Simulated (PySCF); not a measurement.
Isomers of C3H2O. Gas-phase values, no solvent. Strings in code marks are SMILES.

The LUMO from two functionals at the same geometries (B3LYP-D3(BJ)/def2-TZVP), both in PySCF: PBE-D3(BJ)/def2-TZVP and B3LYP-D3(BJ)/def2-TZVP. B3LYP has the VWN-RPA correlation part, as in Gaussian. 

| species | PBE-D3(BJ)/def2-TZVP (eV) |
|---|---|
| `C(C#C)=O` | -3.22 |
| `C=C=C=O` | -3.69 |
| `O=c1cc1` | -2.28 |

What does B3LYP-D3(BJ)/def2-TZVP give for each?


- `C(C#C)=O`: -2.43
- `C=C=C=O`: -2.97
- `O=c1cc1`: -1.45
Over these rows, drawn at random from the members with no instability flagged (it was tested for open shells, ions and some series alone), PBE minus B3LYP-D3(BJ): mean -0.78 eV, from -0.83 eV to -0.72 eV.
